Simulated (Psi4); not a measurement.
Here is a job for Psi4.
```
memory 2 GB

molecule mol {
-1 1
C    -1.360987   -1.080381   -0.119988
Si   -0.041221    0.317305   -0.215302
C     1.613795   -0.652730   -0.059269
O    -0.229504    1.488079    0.763279
H    -1.202098   -1.878083   -0.844687
H    -1.380467   -1.536679    0.868932
H    -2.352737   -0.667844   -0.300680
H    -0.060560    0.660443   -1.684594
H     1.721419   -1.090756    0.932246
H     2.455652    0.023403   -0.202535
H     1.715059   -1.458717   -0.785145
}

set {
  basis 6-31g
  reference uks
}

energy('blyp')
print_variables()
```

Estimate the number of basis functions that BLYP/6-31G in Psi4 1.11 returns for this input.

54

Give the nuclear repulsion energy at the level BLYP/6-31G.

169.3598 Eh

What is the computed total energy (BLYP/6-31G)?

-445.0108 Eh

A gas-phase anion may not be bound at this level; its values then depend on the basis.
